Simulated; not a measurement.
All-electron atom: Sg2+ in [Rn] 5f14 6d3 7s1 (the NIST ground configuration).

Method: scalar-relativistic Kohn-Sham, PBEsol, spin-polarised, spherical densities, finite nucleus; open shells are filled with parallel spins first (spin-orbit coupling, left out, can overturn this in heavy ions); Fermi nuclear charge, rms radius 5.97 fm (estimated from 0.836 A^(1/3) + 0.57 fm); computed with a radial shooting solver on a logarithmic mesh with Libxc functionals.

Energy parts (eV):
part                       energy
total                 -1100549.64
kinetic                1394015.89
electron-nucleus      -2875518.27
Hartree                 397408.93
exchange-correlation    -16456.19

Orbitals (lengths in bohr, moments of r in powers of bohr; <r^-3> diverges for s and p1/2; r(max) is where P^2 peaks):
[
 {"orbital": "1s up", "occ.": "1", "eigenvalue (eV)": "-165667.5", "r(max)": "0.006079", "<1/r>": "163.1", "<r^-3>": "-"},
 {"orbital": "1s down", "occ.": "1", "eigenvalue (eV)": "-165667.4", "r(max)": "0.006079", "<1/r>": "163.1", "<r^-3>": "-"},
 {"orbital": "2s up", "occ.": "1", "eigenvalue (eV)": "-32852.87", "r(max)": "0.03814", "<1/r>": "38.55", "<r^-3>": "-"},
 {"orbital": "2s down", "occ.": "1", "eigenvalue (eV)": "-32852.80", "r(max)": "0.03814", "<1/r>": "38.55", "<r^-3>": "-"},
 {"orbital": "2p up", "occ.": "3", "eigenvalue (eV)": "-25617.25", "r(max)": "0.03433", "<1/r>": "29.09", "<r^-3>": "89180"},
 {"orbital": "2p down", "occ.": "3", "eigenvalue (eV)": "-25617.18", "r(max)": "0.03433", "<1/r>": "29.09", "<r^-3>": "89180"},
 {"orbital": "3s up", "occ.": "1", "eigenvalue (eV)": "-8673.514", "r(max)": "0.1094", "<1/r>": "13.93", "<r^-3>": "-"},
 {"orbital": "3s down", "occ.": "1", "eigenvalue (eV)": "-8673.486", "r(max)": "0.1094", "<1/r>": "13.93", "<r^-3>": "-"},
 {"orbital": "3p up", "occ.": "3", "eigenvalue (eV)": "-6725.146", "r(max)": "0.1161", "<1/r>": "11.35", "<r^-3>": "22910"},
 {"orbital": "3p down", "occ.": "3", "eigenvalue (eV)": "-6725.117", "r(max)": "0.1161", "<1/r>": "11.35", "<r^-3>": "22910"},
 {"orbital": "3d up", "occ.": "5", "eigenvalue (eV)": "-5397.631", "r(max)": "0.09577", "<1/r>": "10.31", "<r^-3>": "2178"},
 {"orbital": "3d down", "occ.": "5", "eigenvalue (eV)": "-5397.581", "r(max)": "0.09577", "<1/r>": "10.31", "<r^-3>": "2178"},
 {"orbital": "4s up", "occ.": "1", "eigenvalue (eV)": "-2405.203", "r(max)": "0.2425", "<1/r>": "6.107", "<r^-3>": "-"},
 {"orbital": "4s down", "occ.": "1", "eigenvalue (eV)": "-2405.140", "r(max)": "0.2425", "<1/r>": "6.107", "<r^-3>": "-"},
 {"orbital": "4p up", "occ.": "3", "eigenvalue (eV)": "-1772.960", "r(max)": "0.2668", "<1/r>": "5.114", "<r^-3>": "6479"},
 {"orbital": "4p down", "occ.": "3", "eigenvalue (eV)": "-1772.899", "r(max)": "0.2668", "<1/r>": "5.114", "<r^-3>": "6478"},
 {"orbital": "4d up", "occ.": "5", "eigenvalue (eV)": "-1267.193", "r(max)": "0.2693", "<1/r>": "4.596", "<r^-3>": "576.1"},
 {"orbital": "4d down", "occ.": "5", "eigenvalue (eV)": "-1267.122", "r(max)": "0.2693", "<1/r>": "4.596", "<r^-3>": "576.1"},
 {"orbital": "4f up", "occ.": "7", "eigenvalue (eV)": "-775.9666", "r(max)": "0.2282", "<1/r>": "4.249", "<r^-3>": "134.5"},
 {"orbital": "4f down", "occ.": "7", "eigenvalue (eV)": "-775.9002", "r(max)": "0.2282", "<1/r>": "4.250", "<r^-3>": "134.5"},
 {"orbital": "5s up", "occ.": "1", "eigenvalue (eV)": "-596.8819", "r(max)": "0.4874", "<1/r>": "2.866", "<r^-3>": "-"},
 {"orbital": "5s down", "occ.": "1", "eigenvalue (eV)": "-596.7405", "r(max)": "0.4874", "<1/r>": "2.866", "<r^-3>": "-"},
 {"orbital": "5p up", "occ.": "3", "eigenvalue (eV)": "-389.9874", "r(max)": "0.5516", "<1/r>": "2.390", "<r^-3>": "1765"},
 {"orbital": "5p down", "occ.": "3", "eigenvalue (eV)": "-389.8621", "r(max)": "0.5516", "<1/r>": "2.390", "<r^-3>": "1764"},
 {"orbital": "5d up", "occ.": "5", "eigenvalue (eV)": "-211.2706", "r(max)": "0.6104", "<1/r>": "2.023", "<r^-3>": "134.7"},
 {"orbital": "5d down", "occ.": "5", "eigenvalue (eV)": "-211.1356", "r(max)": "0.6104", "<1/r>": "2.024", "<r^-3>": "134.8"},
 {"orbital": "5f up", "occ.": "7", "eigenvalue (eV)": "-47.9289", "r(max)": "0.7037", "<1/r>": "1.518", "<r^-3>": "19.69"},
 {"orbital": "5f down", "occ.": "7", "eigenvalue (eV)": "-47.5242", "r(max)": "0.7031", "<1/r>": "1.527", "<r^-3>": "19.90"},
 {"orbital": "6s up", "occ.": "1", "eigenvalue (eV)": "-109.0199", "r(max)": "0.9985", "<1/r>": "1.242", "<r^-3>": "-"},
 {"orbital": "6s down", "occ.": "1", "eigenvalue (eV)": "-108.2644", "r(max)": "0.9965", "<1/r>": "1.249", "<r^-3>": "-"},
 {"orbital": "6p up", "occ.": "3", "eigenvalue (eV)": "-58.9578", "r(max)": "1.220", "<1/r>": "0.9492", "<r^-3>": "292.3"},
 {"orbital": "6p down", "occ.": "3", "eigenvalue (eV)": "-57.3824", "r(max)": "1.212", "<1/r>": "0.9618", "<r^-3>": "302.2"},
 {"orbital": "6d up", "occ.": "3", "eigenvalue (eV)": "-21.2079", "r(max)": "1.694", "<1/r>": "0.6164", "<r^-3>": "11.10"},
 {"orbital": "6d down", "occ.": "0", "eigenvalue (eV)": "-18.5266", "r(max)": "1.658", "<1/r>": "0.6257", "<r^-3>": "11.73"},
 {"orbital": "7s up", "occ.": "1", "eigenvalue (eV)": "-22.7961", "r(max)": "2.370", "<1/r>": "0.4807", "<r^-3>": "-"},
 {"orbital": "7s down", "occ.": "0", "eigenvalue (eV)": "-19.9151", "r(max)": "2.382", "<1/r>": "0.4741", "<r^-3>": "-"},
 {"orbital": "7p up", "occ.": "0", "eigenvalue (eV)": "-13.7443", "r(max)": "3.125", "<1/r>": "0.3590", "<r^-3>": "40.18"}
]

The highest occupied level is 6d up at -21.208 eV. The spin density at the nucleus is 912.5 e/bohr^3 (1s 2.6, 2s -3.2, 3s 1.7, 4s 1.9, 5s 1.4, 6s -89.5, 7s 997.6). For comparison, the ionisation energy in NIST's Atomic Spectra Database is 25.8 eV (semi-empirical). In exact Kohn-Sham theory the highest level is minus the ionisation energy, but local and semilocal functionals leave it too shallow, through self-interaction and a potential that decays too fast; potentials with the right tail come closer.

Timing: the run behind this needed 0.48 s of wall time on one thread (processor not recorded).
